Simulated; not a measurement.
Reaction (ligand exchange at a B–C bond): `BC(N)=[Se]` + `C=C([SiH3])S` → `BSC(=C)[SiH3]` + `NC=[Se]`

Calculated with an electronic-structure code (gas phase, PBE0-D4/def2-TZVP geometries, no zero-point term in ΔE). CBS: MP2 limit from def2 TZ/QZ plus the TZ coupled-cluster correction, frozen cores. Functionals use def2-TZVPP. For Se outer-core shells are correlated without core-valence functions, which leaves a few kJ/mol of doubt a bond. Scalar relativity is left out up to krypton. One conformer a species, not always the lowest. Close contacts that the SMILES don't draw, and that count in the energies: Se···B 2.27 Å in `BC(N)=[Se]`.

`BC(N)=[Se]`:

```xyz
8

B    -0.881   -0.330   -0.897
C     0.232    0.190    0.012
N     0.744    0.073    1.206
Se    0.693    1.226   -1.399
H    -0.705   -1.356   -1.488
H    -1.973    0.149   -0.797
H     1.545    0.617    1.491
H     0.345   -0.569    1.873
```

`C=C([SiH3])S`:

```xyz
10

C     0.527   -0.407   -1.264
C    -0.288   -0.030   -0.278
Si    0.398    0.313    1.433
S    -2.019    0.187   -0.437
H     1.591   -0.520   -1.089
H     0.172   -0.615   -2.270
H    -0.234   -0.588    2.431
H     0.120    1.718    1.828
H     1.862    0.076    1.387
H    -2.128   -0.134   -1.739
```

`BSC(=C)[SiH3]`:

Cartesian coordinates in Å:
```
B -1.474 1.333 -1.234
S -0.448 -0.001 -1.724
C 0.419 -0.571 -0.292
C 1.261 -1.592 -0.461
Si 0.191 0.197 1.401
H -2.122 1.820 -2.106
H -1.518 1.725 -0.110
H 1.825 -1.992 0.374
H 1.417 -2.061 -1.429
H -1.214 0.075 1.863
H 0.582 1.629 1.401
H 1.083 -0.562 2.316
```

`NC=[Se]`:

```xyz
6

N    -0.459    0.585    0.001
C     0.414   -0.408   -0.117
Se    0.591   -1.783    0.999
H    -0.504    1.333   -0.670
H    -1.095    0.593    0.783
H     1.053   -0.321   -0.996
```

CCSD(T)/CBS gives -0.52 eV.

Another level gave -0.42 eV. Which?
A. ωB97X-V/def2-TZVPP
B. PBE-D4/def2-TZVPP
C. r2SCAN/def2-TZVPP
D. HF/def2-TZVPP

C. r2SCAN -0.42, ωB97X-V -0.50, PBE-D4 -0.38, HF/def2-TZVPP -0.67 eV.

Largest T1 diagnostic among the species: 0.018.

From PBE to PBE0 (25 % exact exchange), in def2-TZVPP and without D4, ΔE moves by −0.04 eV. In def2-TZVPP, CCSD(T) changes the Hartree–Fock value by +0.16 eV (the triples alone add +0.01 eV) and MP2 changes it by +0.18 eV.

CCSD(T)/CBS has its own doubt, a few kJ/mol and more with outer-core shells, so smaller differences from it don't rank the levels.

Wall-clock times of runs on species here (6 to 12 atoms): PBE-D4/def2-TZVPP single point (4 runs), 1.8 to 3.5 s each on 2 to 4 threads; PBE0-D4/def2-TZVPP single point (4 runs), 2.2 to 4.2 s each on 2 to 4 threads; wB97X-V/def2-TZVPP single point (4 runs), 6 to 11 s each on 2 to 4 threads; PBE0-D4/def2-TZVP relaxation (4 runs), 14 to 37 s each on 2 to 4 threads; CCSD(T)/def2-TZVPP single point (4 runs), 32 s to 3.3 min each on 2 to 4 threads; PBE0-D4/def2-TZVP vibrational analysis (3 runs), 59 s to 2.9 min each on 2 threads. They ran on various Arm Neoverse and Intel Xeon processors. The hosts were shared with other jobs. The program was a development build.
